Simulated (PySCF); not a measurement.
Vertical excitations of a molecule C6H6O from TDDFT-PBE0/def2-SVPD run with PySCF, as energy in eV (oscillator strength): 4.87 (0.000), 4.94 (0.275), 5.72 (0.000), 5.85 (0.002), 6.19 (0.023), 6.54 (0.001), 6.66 (0.002), 6.83 (0.000), 7.14 (0.004), 7.35 (0.002). Lowest triplet (TDA): 2.91 eV. The structure is a stationary point at r2SCAN-D4/def2-SVP. The values are those of a single conformer.

Pick the molecule that these values belong to.
A) C=C=CC1=CCO1
B) C#CC1=C(C)CO1
C) C=C1C=CCC1=O
D) CC1=CC(=O)C=C1

B, C#CC1=C(C)CO1
